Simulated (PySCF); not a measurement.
Finite-field polarisability of La²⁺ (lanthanum, charge +2)

[Xe] 5d1, 2D determinant. All numbers are calculated (PySCF 2.14, scalar relativity through the core potential, in def2-QZVPPD with the def2 core potential (46 electrons) (7s5p4d3f2g, 81 functions)). Frozen: nothing. Energy changes in a uniform field (μhartree):

| axis | F (au) | HF | MP2 | CCSD | CCSD(T) |
| --- | --- | --- | --- | --- | --- |
| x | 0.0031 | -102.865 | -100.835 | -99.021 | -98.995 |
| x | 0.0062 | -411.680 | -403.527 | -396.267 | -396.160 |
| z | 0.0041 | -100.724 | -100.922 | -100.295 | -100.362 |
| z | 0.0082 | -402.975 | -403.767 | -401.256 | -401.525 |

By symmetry the remaining axis equals x.

Derive α along x at CCSD(T) from the two fields.

With ΔE = −αF²/2 − γF⁴/24, α = −(16 ΔE(F) − ΔE(2F))/(6F²) = 20.60 bohr³.

And the mean polarisability at each level?

The components xx, yy, zz at CCSD(T) are 20.60, 20.60, 11.94, the third axis being equal by symmetry to one of the two computed. Means: HF 18.26, MP2 17.99, CCSD 17.71, CCSD(T) 17.71 bohr³.

Spin-orbit coupling, absent here, splits the open shell strongly.
